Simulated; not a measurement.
Consider the ligand exchange at the Si–C bond: `OC(O)C[SiH3]` + `[OH][Sn][OH]` → `[OH][Sn][O][SiH3]` + `CC(O)O`.

Program: an electronic-structure code. Geometries: PBE0-D4/def2-TZVP. ΔE: electronic, gas phase. CCSD(T)/CBS adds triple-zeta CCSD(T) − MP2 to the extrapolated MP2 energy (def2 sets, frozen cores). DFT in def2-TZVPP. def2 core potentials past Kr. For Sn outer-core shells are correlated without core-valence functions, which leaves a few kJ/mol of doubt a bond. Each species was taken in one conformer, which may not be the lowest.

| species | PBE0-D4 energy (Eh) |
| --- | --- |
| `OC(O)C[SiH3]` | -520.69861 |
| `[OH][Sn][OH]` | -365.92953 |
| `[OH][Sn][O][SiH3]` | -656.54806 |
| `CC(O)O` | -230.11998 |

Work out ΔE.

ΔE = (-656.54806) + (-230.11998) − (-520.69861) − (-365.92953) = -0.03990 Eh = -25.0 kcal/mol. CCSD(T)/CBS gives -27.1 kcal/mol.

Largest T1 diagnostic among the species: 0.018.

In def2-TZVPP, CCSD(T) changes the Hartree–Fock value by +6.2 kcal/mol (the triples alone add +0.9 kcal/mol) and MP2 changes it by +5.8 kcal/mol. From BLYP to BHLYP (50 % exact exchange), in def2-TZVPP and without D4, ΔE moves by −2.7 kcal/mol.

Wall-clock times of runs on species here (5 to 13 atoms): PBE0-D4/def2-TZVPP single point (4 runs), 1.4 to 5.5 s each; PBE0-D4/def2-TZVP vibrational analysis (4 runs), 38 s to 3.5 min each. They ran on 2 to 4 threads of Arm Neoverse V1 or Arm Neoverse V2 (where recorded). Some hosts were shared, so the times are rough. The program was a development build.
